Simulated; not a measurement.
The thallium ion Tl3+, configuration [Xe] 4f14 5d10.

Method: scalar-relativistic Kohn-Sham, Wu-Cohen GGA, spin-polarised, spherical densities, point nucleus; computed with a radial shooting solver on a logarithmic mesh with Libxc functionals.

Energy parts (hartree):
| part | energy |
|---|---|
| total | -20242.5699 |
| kinetic | 22807.4659 |
| electron-nucleus | -50408.9006 |
| Hartree | 7735.0796 |
| exchange-correlation | -376.2148 |

Orbitals (lengths in bohr, moments of r in powers of bohr):
orbital,occ.,eigenvalue (hartree),<r>
1s,2,-3147.999,0.01631
2s,2,-561.3704,0.06874
2p,6,-482.9426,0.06235
3s,2,-134.8137,0.1776
3p,6,-112.2463,0.1793
3d,10,-88.87476,0.1624
4s,2,-30.92391,0.3916
4p,6,-23.52742,0.4176
4d,10,-14.86249,0.4398
5s,2,-5.89681,0.8766
4f,14,-5.27431,0.4676
5p,6,-3.87728,1.006
5d,10,-1.62998,1.340

The highest occupied level is 5d at -44.354 eV. The density falls to 0.001 e/bohr^3 at r = 3.20 bohr. Summed over all electrons, <r^2> = 37.44 bohr^2, which gives a Langevin (diamagnetic) susceptibility term of -29.7 x 10^-6 cm^3/mol. For comparison, the ionisation energy in NIST's Atomic Spectra Database is 51.14 eV (measured). In exact Kohn-Sham theory the highest level is minus the ionisation energy, but local and semilocal functionals leave it too shallow, through self-interaction and a potential that decays too fast; potentials with the right tail come closer.

Beside tabulated values, note that scalar-relativistic runs lack spin-orbit coupling.

Timing: the calculation behind this needed 0.33 s on one thread (processor not recorded).
